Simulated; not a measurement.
The fermium ion Fm73+, 27 electrons, occupied as [Ar] 3d9 (the NIST ground configuration).

All-electron calculation, Dirac Kohn-Sham, exchange-only PBE, spin-unpolarised, spherical densities, finite nucleus; open shells fill j = l - 1/2 first; Fermi nuclear charge, rms radius 5.89 fm (estimated from 0.836 A^(1/3) + 0.57 fm). Program: a radial shooting solver on a logarithmic mesh with Libxc functionals.

Energy parts (hartree):
part                   energy
total             -29522.4963
kinetic            39176.2868
electron-nucleus  -72257.9134
Hartree             3912.9183
exchange            -353.7880

Orbitals (lengths in bohr, moments of r in powers of bohr; r(90%) holds 90 % of the orbital's charge):
1s1/2: occ. 2; eigenvalue (hartree) -5419.303; <r> 0.01201; r(90%) 0.0225; <r^2> 0.0002051
2s1/2: occ. 2; eigenvalue (hartree) -1198.664; <r> 0.04933; r(90%) 0.0786; <r^2> 0.002958
2p1/2: occ. 2; eigenvalue (hartree) -1168.403; <r> 0.03937; r(90%) 0.0674; <r^2> 0.001990
2p3/2: occ. 4; eigenvalue (hartree) -951.9946; <r> 0.05065; r(90%) 0.0824; <r^2> 0.003128
3s1/2: occ. 2; eigenvalue (hartree) -439.3690; <r> 0.1264; r(90%) 0.187; <r^2> 0.01843
3p1/2: occ. 2; eigenvalue (hartree) -425.9730; <r> 0.1177; r(90%) 0.178; <r^2> 0.01629
3p3/2: occ. 4; eigenvalue (hartree) -372.0670; <r> 0.1363; r(90%) 0.203; <r^2> 0.02157
3d3/2: occ. 4; eigenvalue (hartree) -352.1707; <r> 0.1164; r(90%) 0.180; <r^2> 0.01580
3d5/2: occ. 5; eigenvalue (hartree) -341.5199; <r> 0.1218; r(90%) 0.186; <r^2> 0.01715

The highest occupied level is 3d5/2 at -9293.2 eV. The density falls to 0.001 e/bohr^3 at r = 0.46 bohr.

Cost: the calculation behind this took 0.07 s on one thread (processor not recorded).
